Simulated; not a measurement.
Relaxation of InH3 (start shape: pyramidal, angles summing to 284°). Method: frozen-core CCSD(T)/def2-TZVP with def2 ECPs, restricted as run.

Input:
```yaml
crystal:
  periodic: [false, false, false]
  atoms:
    - { symbol: In, position_ang: [0.0, 0.0, 0.6706] }
    - { symbol: H, position_ang: [1.431, 0.0, -0.2235] }
    - { symbol: H, position_ang: [-0.7155, 1.2393, -0.2235] }
    - { symbol: H, position_ang: [-0.7155, -1.2393, -0.2235] }
basis:
  gaussian: { orbitals: def2-TZVP }
correlation:
  method: ccsd_t
scf:
  omitted_lower_state_checks: [cluster_reference, increment]
magnetization:
  spin_polarized: false
relax:
  f_tol: 0.004
  max_steps: 150
  escape_saddle: false
```

Output:

```
[...]
these checks for a lower state are left out or cut short: starts, cluster_reference, orbital_swaps, neighbouring_geometries, increment
integrals: 0.04 GiB planned
694 factors; integrals over basis functions are off by at most 3.1e-4 eV
mean field: 0.11 GiB planned
mean field -5194.99933629 eV, -190.9127043117 hartree, gradient 1.7e-6 eV, S^2 0.000000; 0 other end points of the search recorded, 0 dependent functions left out
4 core orbitals not correlated
reference -5194.99933629 eV, -190.9127043117 hartree; 8, 8 occupied and 56, 56 virtual orbitals, 694 factors
densities: 0.20 GiB planned
second order -7.96994543 eV of doubles, -0.00000000 eV of singles
coupled cluster: 0.15 GiB planned
cycle   1  -8.05221530 eV  change   -8.2e-2 eV  update   7.6e-2  0.08 s
cycle   2  -8.32614946 eV  change   -2.7e-1 eV  update   2.4e-2  0.07 s
cycle   3  -8.35716992 eV  change   -3.1e-2 eV  update   9.9e-3  0.09 s
cycle   4  -8.35398937 eV  change    3.2e-3 eV  update   2.4e-3  0.11 s
cycle   5  -8.35368872 eV  change    3.0e-4 eV  update   5.3e-4  0.11 s
cycle   6  -8.35359985 eV  change    8.9e-5 eV  update   1.7e-4  0.08 s
cycle   7  -8.35360983 eV  change   -1.0e-5 eV  update   4.1e-5  0.08 s
cycle   8  -8.35362803 eV  change   -1.8e-5 eV  update   1.4e-5  0.07 s
cycle   9  -8.35362796 eV  change    7.4e-8 eV  update   3.6e-6  0.10 s
perturbative tasks: 0 of 336
perturbative tasks: 32 of 336
perturbative tasks: 64 of 336
perturbative tasks: 96 of 336
perturbative tasks: 128 of 336
perturbative tasks: 160 of 336
perturbative tasks: 192 of 336
perturbative tasks: 224 of 336
perturbative tasks: 256 of 336
perturbative tasks: 288 of 336
perturbative tasks: 320 of 336
perturbative correction -0.18976922 eV, -0.0069738904 hartree
the calculation of the forces begins
relax step   4: F+E_penalty+E_count = -5203.54273347 eV  Δ(F+E_penalty+E_count) = -2.791e-1 eV  max|allowed force component| = 4.129e-1 eV/Å  Δτ_max = 0.2000 Å  (33 SCF iters, accepted)
these checks for a lower state are left out or cut short: starts, cluster_reference, orbital_swaps, neighbouring_geometries, increment
integrals: 0.04 GiB planned
694 factors; integrals over basis functions are off by at most 3.2e-4 eV
mean field: 0.11 GiB planned
mean field -5195.02142455 eV, -190.9135160402 hartree, gradient 1.2e-6 eV, S^2 0.000000; 0 other end points of the search recorded, 0 dependent functions left out
4 core orbitals not correlated
reference -5195.02142455 eV, -190.9135160402 hartree; 8, 8 occupied and 56, 56 virtual orbitals, 694 factors
densities: 0.20 GiB planned
second order -7.96903211 eV of doubles, -0.00000000 eV of singles
coupled cluster: 0.15 GiB planned
cycle   1  -8.05118628 eV  change   -8.2e-2 eV  update   7.6e-2  0.10 s
cycle   2  -8.32469966 eV  change   -2.7e-1 eV  update   2.4e-2  0.10 s
cycle   3  -8.35554958 eV  change   -3.1e-2 eV  update   9.8e-3  0.11 s
cycle   4  -8.35240911 eV  change    3.1e-3 eV  update   2.4e-3  0.11 s
cycle   5  -8.35210385 eV  change    3.1e-4 eV  update   5.2e-4  0.10 s
cycle   6  -8.35201445 eV  change    8.9e-5 eV  update   1.7e-4  0.10 s
cycle   7  -8.35202342 eV  change   -9.0e-6 eV  update   4.0e-5  0.10 s
cycle   8  -8.35204051 eV  change   -1.7e-5 eV  update   1.3e-5  0.11 s
cycle   9  -8.35204059 eV  change   -8.6e-8 eV  update   3.6e-6  0.09 s
perturbative tasks: 0 of 336
perturbative tasks: 32 of 336
perturbative tasks: 64 of 336
perturbative tasks: 96 of 336
perturbative tasks: 128 of 336
perturbative tasks: 160 of 336
perturbative tasks: 192 of 336
perturbative tasks: 224 of 336
perturbative tasks: 256 of 336
perturbative tasks: 288 of 336
perturbative tasks: 320 of 336
perturbative correction -0.18954421 eV, -0.0069656212 hartree
the calculation of the forces begins
relax step   5: F+E_penalty+E_count = -5203.56300935 eV  Δ(F+E_penalty+E_count) = -2.028e-2 eV  max|allowed force component| = 7.735e-3 eV/Å  Δτ_max = 0.0722 Å  (34 SCF iters, accepted)
these checks for a lower state are left out or cut short: starts, cluster_reference, orbital_swaps, neighbouring_geometries, increment
integrals: 0.04 GiB planned
694 factors; integrals over basis functions are off by at most 3.2e-4 eV
mean field: 0.11 GiB planned
mean field -5195.02115085 eV, -190.9135059818 hartree, gradient 2.3e-6 eV, S^2 0.000000; 0 other end points of the search recorded, 0 dependent functions left out
4 core orbitals not correlated
reference -5195.02115085 eV, -190.9135059818 hartree; 8, 8 occupied and 56, 56 virtual orbitals, 694 factors
densities: 0.20 GiB planned
second order -7.96964732 eV of doubles, -0.00000000 eV of singles
coupled cluster: 0.15 GiB planned
cycle   1  -8.05163069 eV  change   -8.2e-2 eV  update   7.6e-2  0.10 s
cycle   2  -8.32503785 eV  change   -2.7e-1 eV  update   2.4e-2  0.10 s
cycle   3  -8.35586891 eV  change   -3.1e-2 eV  update   9.8e-3  0.10 s
cycle   4  -8.35272777 eV  change    3.1e-3 eV  update   2.4e-3  0.10 s
cycle   5  -8.35242245 eV  change    3.1e-4 eV  update   5.2e-4  0.10 s
cycle   6  -8.35233294 eV  change    9.0e-5 eV  update   1.7e-4  0.09 s
cycle   7  -8.35234204 eV  change   -9.1e-6 eV  update   3.9e-5  0.09 s
cycle   8  -8.35235925 eV  change   -1.7e-5 eV  update   1.3e-5  0.10 s
cycle   9  -8.35235918 eV  change    6.9e-8 eV  update   3.6e-6  0.10 s
perturbative tasks: 0 of 336
perturbative tasks: 32 of 336
perturbative tasks: 64 of 336
perturbative tasks: 96 of 336
perturbative tasks: 128 of 336
perturbative tasks: 160 of 336
perturbative tasks: 192 of 336
perturbative tasks: 224 of 336
perturbative tasks: 256 of 336
perturbative tasks: 288 of 336
perturbative tasks: 320 of 336
perturbative correction -0.18951321 eV, -0.0069644819 hartree
the calculation of the forces begins
mean field evaluation 64: about -5195.0211 eV, gradient 2.4e-2 eV
relax step   6: F+E_penalty+E_count = -5203.56302323 eV  Δ(F+E_penalty+E_count) = -1.388e-5 eV  max|allowed force component| = 5.529e-4 eV/Å  Δτ_max = 0.0014 Å  (27 SCF iters, accepted)
these checks for a lower state are left out or cut short: cluster_reference, increment
integrals: 0.04 GiB planned
694 factors; integrals over basis functions are off by at most 3.2e-4 eV
mean field: 0.11 GiB planned
mean field -5195.02115085 eV, -190.9135059818 hartree, gradient 2.3e-6 eV, S^2 0.000000; 1 other end points of the search recorded, 0 dependent functions left out
4 core orbitals not correlated
reference -5195.02115085 eV, -190.9135059818 hartree; 8, 8 occupied and 56, 56 virtual orbitals, 694 factors
densities: 0.20 GiB planned
second order -7.96964732 eV of doubles, -0.00000000 eV of singles
coupled cluster: 0.15 GiB planned
cycle   1  -8.05163069 eV  change   -8.2e-2 eV  update   7.6e-2  0.08 s
cycle   2  -8.32503785 eV  change   -2.7e-1 eV  update   2.4e-2  0.07 s
cycle   3  -8.35586891 eV  change   -3.1e-2 eV  update   9.8e-3  0.07 s
cycle   4  -8.35272777 eV  change    3.1e-3 eV  update   2.4e-3  0.07 s
cycle   5  -8.35242245 eV  change    3.1e-4 eV  update   5.2e-4  0.07 s
cycle   6  -8.35233294 eV  change    9.0e-5 eV  update   1.7e-4  0.08 s
cycle   7  -8.35234204 eV  change   -9.1e-6 eV  update   3.9e-5  0.07 s
cycle   8  -8.35235925 eV  change   -1.7e-5 eV  update   1.3e-5  0.07 s
cycle   9  -8.35235917 eV  change    7.2e-8 eV  update   3.6e-6  0.08 s
perturbative tasks: 0 of 336
perturbative tasks: 32 of 336
perturbative tasks: 64 of 336
perturbative tasks: 96 of 336
perturbative tasks: 128 of 336
perturbative tasks: 160 of 336
perturbative tasks: 192 of 336
perturbative tasks: 224 of 336
perturbative tasks: 256 of 336
perturbative tasks: 288 of 336
perturbative tasks: 320 of 336
perturbative correction -0.18951321 eV, -0.0069644819 hartree
the calculation of the forces begins
Total energy: -5203.56302322 eV, -191.2274140018 hartree
Atom 0 at     0.000000    -0.000000     0.000028 Å, force    -0.000000    -0.000000    -0.000016 eV/Å
Atom 1 at     1.722199     0.000000     0.000023 Å, force    -0.000553     0.000000     0.000005 eV/Å
Atom 2 at    -0.861099     1.491468     0.000025 Å, force     0.000277    -0.000479     0.000005 eV/Å
Atom 3 at    -0.861099    -1.491468     0.000025 Å, force     0.000277     0.000479     0.000005 eV/Å
Dipole moment:     0.000000    -0.000000     0.000003 e Å
Checks for a lower state left out: cluster_reference, increment
```

Vibrations at the relaxed geometry, end of the output:

```
cycle   9  -8.35235817 eV  change    1.3e-7 eV  update   3.6e-6  0.10 s
perturbative tasks: 0 of 336
perturbative tasks: 32 of 336
perturbative tasks: 64 of 336
perturbative tasks: 96 of 336
perturbative tasks: 128 of 336
perturbative tasks: 160 of 336
perturbative tasks: 192 of 336
perturbative tasks: 224 of 336
perturbative tasks: 256 of 336
perturbative tasks: 288 of 336
perturbative tasks: 320 of 336
perturbative correction -0.18951321 eV, -0.0069644819 hartree
the calculation of the forces begins
Total energy: -5203.56302355 eV, -191.2274140137 hartree
Atom 0 at     0.000000     0.000000     0.000028 Å, force    -0.000000    -0.000000    -0.000016 eV/Å
Atom 1 at     1.722199     0.000000     0.000023 Å, force    -0.000554     0.000000     0.000005 eV/Å
Atom 2 at    -0.861099     1.491468     0.000025 Å, force     0.000277    -0.000480     0.000005 eV/Å
Atom 3 at    -0.861099    -1.491468     0.000025 Å, force     0.000277     0.000480     0.000005 eV/Å
Dipole moment:     0.000000     0.000000     0.000003 e Å
Vibrations: 613.75 613.75 624.29 1851.83 1851.84 1859.04 cm⁻¹, zero-point energy 0.459641 eV
Checks for a lower state left out: cluster_reference, increment
```

Outcome: the intended bonds are there, in a shape that is trigonal planar; minimum. Frozen orbitals beyond the core potentials: 4. Bonds are judged by distance (1.2 times the sum of covalent radii, 1.32 for bridging hydrogen, 1.5 where pieces are held stiffly; atoms across a flat four-ring of two O, N, S or halogen bridges, and doubly bridged s-block atoms, are not joined).
